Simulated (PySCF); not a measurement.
A series of related molecules.

All values: PBE0/pcSseg-1 (PySCF) at GFN2-xTB geometries, gas phase, one conformer each.

Question: Rank by HOMO energy, lowest first.
A. `CNC(=O)[C@@H](C=O)O[SiH3]`
B. `C=C(O[SiH3])C(=O)NC`
C. `CNC(=O)[C@H](C)CO[SiH3]`
D. `CNC(=O)[C@H]([SiH3])O[SiH3]`

Answer: A (-7.54 eV), D (-7.42 eV), B (-7.20 eV), C (-7.03 eV).

Question: Rank by the lowest IAO charge on any atom, lowest value first.
A. `O=C([C@@H](CO[SiH3])C)NC`
B. `CNC(=O)[C@@H](C)OC[SiH3]`
C. `C[SiH2]NC(=O)[C@@H](C)O[SiH3]`
D. `C=C(O[SiH3])C(=O)NC`
E. `CNC(=O)[C@@H](C=O)O[SiH3]`

Answer: C (-0.734 e), A (-0.644 e), E (-0.627 e), D (-0.595 e), B (-0.515 e).

Question: Rank by the highest IAO charge on any atom, highest value first.
A. `C[C@H]1O[SiH2]CNC1=O`
B. `C[SiH2]NC(=O)[C@@H](C)O[SiH3]`
C. `C(NC)(C(=C)O[SiH3])=O`
D. `CNC(=O)[C@@H](C=O)O[SiH3]`
E. `CNC(=O)[C@@H](C)OC[SiH3]`

Answer: A (+1.014 e), B (+0.908 e), C (+0.867 e), D (+0.844 e), E (+0.623 e).

All values together:

| SMILES | formula | μ (D) | HOMO (eV) | LUMO (eV) | lowest IAO charge (e) | highest IAO charge (e) | lowest Hirshfeld charge (e) | highest Hirshfeld charge (e) |
| --- | --- | --- | --- | --- | --- | --- | --- | --- |
| CC[C@H](O[SiH3])C(=O)NC | C5H13NO2Si | 5.14 | -7.46 | 0.44 | -0.630 (O) | +0.856 (Si) | -0.225 (O) | +0.329 (Si) |
| CNC(=O)[C@@H](C=O)O[SiH3] | C4H9NO3Si | 1.78 | -7.54 | -1.43 | -0.627 (O) | +0.844 (Si) | -0.291 (O) | +0.339 (Si) |
| CNC(=O)[C@H](C)CO[SiH3] | C5H13NO2Si | 3.68 | -7.03 | 0.02 | -0.644 (O) | +0.872 (Si) | -0.284 (O) | +0.390 (Si) |
| C[SiH2]NC(=O)[C@@H](C)O[SiH3] | C4H13NO2Si2 | 5.08 | -7.63 | 0.00 | -0.734 (C) | +0.908 (Si) | -0.217 (C/O) | +0.386 (Si) |
| C=CCNC(=O)[C@H](C)O[SiH3] | C6H13NO2Si | 5.09 | -7.53 | 0.04 | -0.630 (O) | +0.858 (Si) | -0.219 (O) | +0.327 (Si) |
| C[C@H]1O[SiH2]CNC1=O | C4H9NO2Si | 3.93 | -7.10 | 0.29 | -0.648 (O) | +1.014 (Si) | -0.308 (O) | +0.411 (Si) |
| C=C(O[SiH3])C(=O)NC | C4H9NO2Si | 3.82 | -7.20 | -0.68 | -0.595 (O) | +0.867 (Si) | -0.287 (O) | +0.397 (Si) |
| CNC(=O)[C@@H](C)OC[SiH3] | C5H13NO2Si | 2.64 | -7.01 | 0.60 | -0.515 (O) | +0.623 (Si) | -0.299 (O) | +0.317 (Si) |
| CNC(=O)[C@H]([SiH3])O[SiH3] | C3H11NO2Si2 | 5.19 | -7.42 | -0.01 | -0.629 (O) | +0.857 (Si) | -0.220 (O) | +0.322 (Si) |

Conformers: `[CH3:1][CH2:2][C@H:3]([O:4][SiH3:5])[C:6](=[O:7])[NH:8][CH3:9]` with C1–C2–C3–O4 -61°, C2–C3–O4–Si5 -93°, C2–C3–C6–O7 98°, C3–C6–N8–C9 178°; `[CH3:1][NH:2][C:3](=[O:4])[C@@H:5]([CH:6]=[O:7])[O:8][SiH3:9]` with C1–N2–C3–O4 1°, N2–C3–C5–C6 -119°, C3–C5–C6–O7 119°, C3–C5–O8–Si9 -114°; `[CH3:1][NH:2][C:3](=[O:4])[C@H:5]([CH3:6])[CH2:7][O:8][SiH3:9]` with C1–N2–C3–O4 5°, N2–C3–C5–C6 -179°, C3–C5–C7–O8 -72°, C5–C7–O8–Si9 -173°; `[CH3:1][SiH2:2][NH:3][C:4](=[O:5])[C@@H:6]([CH3:7])[O:8][SiH3:9]` with C1–Si2–N3–C4 -179°, Si2–N3–C4–O5 0°, N3–C4–C6–C7 76°, C4–C6–O8–Si9 -21°; `[CH2:1]=[CH:2][CH2:3][NH:4][C:5](=[O:6])[C@H:7]([CH3:8])[O:9][SiH3:10]` with C1–C2–C3–N4 8°, C2–C3–N4–C5 -110°, C3–N4–C5–O6 -5°, N4–C5–C7–C8 -77°, C5–C7–O9–Si10 23°; `[CH3:1][C@H:2]1[O:3][SiH2:4][CH2:5][NH:6][C:7]1=[O:8]` with C1–C2–O3–Si4 76°, C2–O3–Si4–C5 18°, O3–Si4–C5–N6 20°, Si4–C5–N6–C7 -33°; `[CH2:1]=[C:2]([O:3][SiH3:4])[C:5](=[O:6])[NH:7][CH3:8]` with C1–C2–O3–Si4 0°, C1–C2–C5–O6 0°, C2–C5–N7–C8 180°; `[CH3:1][NH:2][C:3](=[O:4])[C@@H:5]([CH3:6])[O:7][CH2:8][SiH3:9]` with C1–N2–C3–O4 2°, N2–C3–C5–C6 -89°, C3–C5–O7–C8 76°, C5–O7–C8–Si9 -176°; `[CH3:1][NH:2][C:3](=[O:4])[C@H:5]([SiH3:6])[O:7][SiH3:8]` with C1–N2–C3–O4 -1°, N2–C3–C5–Si6 -78°, C3–C5–O7–Si8 13°.

Timing: 9 timed runs behind this (PBE0/pcSseg-1 NMR shielding; inputs of 17 to 23 atoms) needed 33 to 69 s of wall time each (median 53 s), on one thread of Arm Neoverse V1 or Arm Neoverse V2. The hosts were shared, so the times are rough.
